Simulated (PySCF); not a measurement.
## Steps of a relaxation of [Pb(NCS)2]2+

[Pb(NCS)2]2+ (singlet). PySCF 2.14.0, RKS PBE0, Pb def2-SVP with ECP60, N def2-SVP, C def2-SVP, S def2-SVP; non-relativistic Hamiltonian with scalar-relativistic core potentials where named; density fitting; no spin-orbit coupling. Origin of the start: template. Columns: position (Å) and force (eV/Å). Energies are counted from the last step; some of the 31 steps are shown. Forces carry noise of the integration grid, about 0.01 to 0.03 eV/Å.

Run from Python with OMP_NUM_THREADS=2. Where DIIS fails, smearing, a level shift and second-order steps follow.
It took 3.6 min on 2 threads of Arm Neoverse V1 (shared host), from the converged density of the start.

```xyz
7
step 0  E = 3.050 eV
Pb    0.0000    0.0000   -0.5664     0.00    0.00   -5.19
N     1.9015    0.0000    0.2846     3.83    0.00    2.33
C     2.9877    0.0000    0.7707     0.55    0.00    0.49
S     4.4572    0.0000    1.4283    -0.29    0.00   -0.23
N    -1.9015    0.0000    0.2846    -3.83    0.00    2.33
C    -2.9877    0.0000    0.7707    -0.55    0.00    0.49
S    -4.4572    0.0000    1.4283     0.29    0.00   -0.23
```

```xyz
7
step 10  E = 1.257 eV
Pb    0.0000    0.0000   -1.7746     0.00    0.00   -0.02
N     1.4928    0.0000    0.0402     0.02    0.00    0.11
C     2.2698    0.0000    0.9474    -0.27    0.00   -0.21
S     3.3686    0.0000    2.1001     0.07    0.00    0.11
N    -1.4928    0.0000    0.0402    -0.02    0.00    0.12
C    -2.2698    0.0000    0.9474     0.27    0.00   -0.21
S    -3.3686    0.0000    2.1001    -0.06    0.00    0.10
```

```xyz
7
step 20  E = 0.065 eV
Pb    0.0000    0.0000   -2.2714     0.00    0.00   -0.03
N     0.7170    0.0000   -0.0088    -0.55    0.00   -0.30
C     1.4327    0.0000    1.0276    -0.19    0.00    0.23
S     2.2382    0.0000    2.3173     0.31    0.00    0.09
N    -0.7170    0.0000   -0.0088     0.55    0.00   -0.30
C    -1.4327    0.0000    1.0276     0.19    0.00    0.23
S    -2.2382    0.0000    2.3173    -0.31    0.00    0.09
```

Q: Where does the relaxation end?

A: It converges at step 30 in C2v:
```xyz
7
step 30  E = 0
Pb    0.0000    0.0000   -2.2075
N     0.6995    0.0000    0.0651
C     1.4846    0.0000    1.0557
S     2.5098    0.0000    2.1833
N    -0.6995    0.0000    0.0651
C    -1.4846    0.0000    1.0557
S    -2.5098    0.0000    2.1833
```

Q: How did the contacts change?

A: 
```tsv
contact	start (Å)	end (Å)
Pb1–N2 (NCS)	2.083	2.378
Pb1–N5 (NCS)	2.083	2.378
```


On relaxing from the template, bonds within or between ligands changed, so the formula names the start rather than the bonding at the end.
